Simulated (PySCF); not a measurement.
The aim was a calculation of C2H8AsGa, triplet, at a GFN2-xTB geometry (such geometries of metal compounds can be far from the true shape) (a higher spin typed on purpose: for a closed-shell molecule this is an excited state) with TPSS/6-31G run with PySCF.

PySCF was given this input:
```python
from pyscf import gto, scf, dft

mol = gto.Mole()
mol.atom = '''
    Ga    0.04607044   -1.27816835   -0.09954551
    C     2.09020801   -0.85300162   -0.67472776
    H     2.67853899   -1.77260718   -0.69303153
    H     2.52205301   -0.17678481    0.06648283
    H     2.14779882   -0.38424156   -1.65909832
    C    -0.44241958   -1.15311323    2.00659753
    H    -0.32130904   -2.12808353    2.48294604
    H    -1.46712377   -0.81260308    2.16806657
    H     0.24494264   -0.44661810    2.47728876
    As   -0.44759291    1.65780884   -0.23721794
    H    -1.89646500    1.25104063   -0.19566326
    H    -0.45278401    1.42211411   -1.72410683
'''
mol.basis = '6-31g'
mol.spin = 2
mol.verbose = 4
mol.build()

mf = dft.UKS(mol)
mf.xc = 'tss'
mf.kernel()
mf.analyze()
```

It wrote (shortened):

```
[INPUT]  8 H     -1.467123770000  -0.812603080000   2.168066570000 AA   -2.772462116139  -1.535597269178   4.097052037125 Bohr   0.0
[INPUT]  9 H      0.244942640000  -0.446618100000   2.477288760000 AA    0.462874505828  -0.843985891274   4.681397287863 Bohr   0.0
[INPUT] 10 As    -0.447592910000   1.657808840000  -0.237217940000 AA   -0.845828015197   3.132804674483  -0.448276938434 Bohr   0.0
[INPUT] 11 H     -1.896465000000   1.251040630000  -0.195663260000 AA   -3.583799454823   2.364124161403  -0.369749974040 Bohr   0.0
[INPUT] 12 H     -0.452784010000   1.422114110000  -1.724106830000 AA   -0.855637772482   2.687406185780  -3.258089718192 Bohr   0.0

nuclear repulsion = 462.377366459847
number of shells = 48
number of NR pGTOs = 256
number of NR cGTOs = 88
basis = 6-31g
ecp = {}

******** <class 'pyscf.dft.uks.UKS'> ********
method = UKS
initial guess = minao
damping factor = 0
level_shift factor = 0
DIIS = <class 'pyscf.scf.diis.CDIIS'>
diis_start_cycle = 1
diis_space = 8
diis_damp = 0
SCF conv_tol = 1e-09
SCF conv_tol_grad = None
SCF max_cycles = 50
direct_scf = True
direct_scf_tol = 1e-13
number electrons alpha = 43  beta = 41
XC library pyscf.dft.libxc version 7.1.2
    S. Lehtola, C. Steigemann, M. J. T. Oliveira, and M. A. L. Marques,  SoftwareX 7, 1–5 (2018)
XC functionals = tss
Traceback (most recent call last):
  File "input.py", line 25, in <module>
  File "<string>", line 2, in kernel
  File "site-packages/pyscf/scf/hf.py", line 2089, in scf
  File "site-packages/pyscf/dft/uks.py", line 184, in dump_flags
  File "site-packages/pyscf/dft/rks.py", line 367, in dump_flags
  File "site-packages/pyscf/dft/libxc.py", line 301, in xc_reference
  File "site-packages/pyscf/dft/libxc.py", line 1435, in _get_xc
  File "site-packages/pyscf/dft/libxc.py", line 1426, in _get_system_xc
  File "site-packages/pyscf/dft/libxc.py", line 1279, in __init__
  File "site-packages/pyscf/dft/libxc.py", line 686, in parse_xc
  File "site-packages/pyscf/dft/libxc.py", line 637, in parse_token
KeyError: "LibXCFunctional: name 'TSS' not found."
```

Q: Why isn't this the intended calculation, and what should change?

A: The functional is misspelt as tss. The program stops before any SCF cycle: `KeyError: "LibXCFunctional: name 'TSS' not found."`. Mend: type tpss.
```diff
 mf = dft.UKS(mol)
-mf.xc = 'tss'
+mf.xc = 'tpss'
 mf.kernel()
```
The mended run converges to -4240.89071 Eh.
